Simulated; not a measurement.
Program: an electronic-structure code.

Input file:

```yaml
crystal:
  periodic: [false, false, false]
  atoms:
    - { symbol: Si, position_ang: [-0.012974, -0.031864, 0.021865] }
    - { symbol: C, position_ang: [0.00322, 0.001769, 1.879201] }
    - { symbol: H, position_ang: [-1.025539, -0.091242, 2.282397] }
    - { symbol: H, position_ang: [0.609756, -0.834775, 2.281539] }
    - { symbol: H, position_ang: [0.436173, 0.953481, 2.248069] }
    - { symbol: F, position_ang: [1.507151, 0.155781, -0.542566] }
    - { symbol: F, position_ang: [-0.880106, 1.23125, -0.541334] }
    - { symbol: H, position_ang: [-0.574882, -1.2784, -0.582871] }
basis:
  gaussian: { orbitals: def2-SVP }
hamiltonian:
  xc: pbe
  dispersion: d4
md:
  timestep: 0.5
  n_steps: 25
  ensemble: nve
  temperature: 500.0
  initial_velocities: maxwell_boltzmann
  seed: 199515
  temperature_schedule: [{ n_steps: 10, end_temperature: 100.0 }]
```

Launched with:

```bash
$ dft run input.yaml --threads 1 --pin off --max-ram 2048MiB --backend cpu --events-out ev --progress --plain --runs-dir out
```

Question: Does this input run?

Answer: The program refused the input.

```
Error: invalid value for `md.temperature_schedule`: only applies to ensemble: nvt_langevin, nvt_nose_hoover or npt_langevin, whose set-point it moves — drop it or switch ensemble
```

Time and hardware: the PBE-D4/def2-SVP dynamics run behind this (8 atoms in its input) lasted 0.04 s of wall time on one thread of Arm Neoverse N1. The host was shared, so the time is rough. The program was a development build.
